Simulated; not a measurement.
Consider the ligand exchange at the Al–C bond: `F[CH]([SiH3])[AlH][SiH3]` + `C=N` → `C=[N][AlH][SiH3]` + `FC[SiH3]`.

Gas-phase electronic energies from the program, PBE0-D4/def2-TZVP geometries. CCSD(T)/CBS adds triple-zeta CCSD(T) − MP2 to the extrapolated MP2 energy (def2 sets, frozen cores). This one scheme is used for every species. Functionals use def2-TZVPP. Each species was taken in one conformer, which may not be the lowest.

| level | ΔE (kJ/mol) |
| --- | --- |
| ωB97X-V | -91.6 |
| HF/def2-TZVPP | -109.4 |
| MP2/def2-QZVPP | -96.5 |
| SCS-MP2/def2-QZVPP | -97.9 |

Q: What does CCSD(T)/CBS give? (An estimate is asked.)

A: The calculation gave: -90.5 kJ/mol. The listed levels differ from it by -1.1, -18.9, -6.0, -7.4 kJ/mol.

Largest T1 diagnostic among the species: 0.015.

In def2-TZVPP, CCSD(T) changes the Hartree–Fock value by +17.2 kJ/mol (the triples alone add +2.1 kJ/mol) and MP2 changes it by +12.1 kJ/mol. The D4 term adds +6.9 kJ/mol with B3LYP and +4.0 kJ/mol with PBE0; it sums over pairs of atoms, weighted by their polarisabilities, and B3LYP, whose exchange is more repulsive, gets the larger term.

B3LYP here is the variant with VWN-RPA as its local correlation; programs differ in this.

CCSD(T)/CBS has its own doubt, a few kJ/mol and more with outer-core shells, so smaller differences from it don't rank the levels.

Wall times of runs on species here (5 to 13 atoms): PBE0-D4/def2-TZVPP single point (4 runs), 0.8 to 3.6 s each on 2 to 4 threads; PBE0-D4/def2-TZVP vibrational analysis (3 runs), 11 s to 2.1 min each on 2 threads. They ran on Arm Neoverse V2 or Intel Xeon 6975P-C (where recorded). Some hosts were shared, so the times are rough. The program was a development build.
